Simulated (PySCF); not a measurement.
## A small calculation by hand: dipole moment from atomic charges

B(F)(Cl)2(NH3) (BCl2FH3N), SMILES FB(Cl)Cl.N (of its parts, which are bonded in the computed structure), neutral, multiplicity 1. Atoms are numbered in the order given.

```xyz
8

B      0.2177     0.2330     0.0000
F      1.4152     0.8817     0.0000
Cl    -0.1160    -0.7093     1.5518
Cl    -0.1160    -0.7093    -1.5518
N     -0.9149     1.4258     0.0000
H     -1.8530     1.0174     0.0000
H     -0.8124     2.0090     0.8365
H     -0.8124     2.0090    -0.8365
```

Coordinates come from a B3LYP-D3(BJ)/def2-SVP optimisation. The structure was generated by enumeration; whether it is a known compound was not checked.

Charges (e) from PySCF with CAM-B3LYP/def2-TZVP:

```csv
atom,IAO,ESP fit
B1,0.374,0.355
F2,-0.382,-0.233
Cl3,-0.232,-0.234
Cl4,-0.232,-0.234
N5,-0.468,-1.000
H6,0.318,0.428
H7,0.311,0.459
H8,0.311,0.459
```

The dipole moment of the full density is 6.32 D.

Problem. What dipole moment does each set of point charges give, and which comes closer to that of the density?

Solution. 
μ = Σ q r, and 1 e Å = 4.8032 D.
IAO: Σ q r = (-1.072, 0.985, 0.000) e Å, |μ| = 6.99 D.
ESP fit: Σ q r = (-0.822, 1.063, 0.000) e Å, |μ| = 6.46 D.
ESP fit comes closer in size. Point charges leave out the atoms' own dipoles (lone pairs, polarised bonds); fits to the potential absorb them, partitions of the density don't.
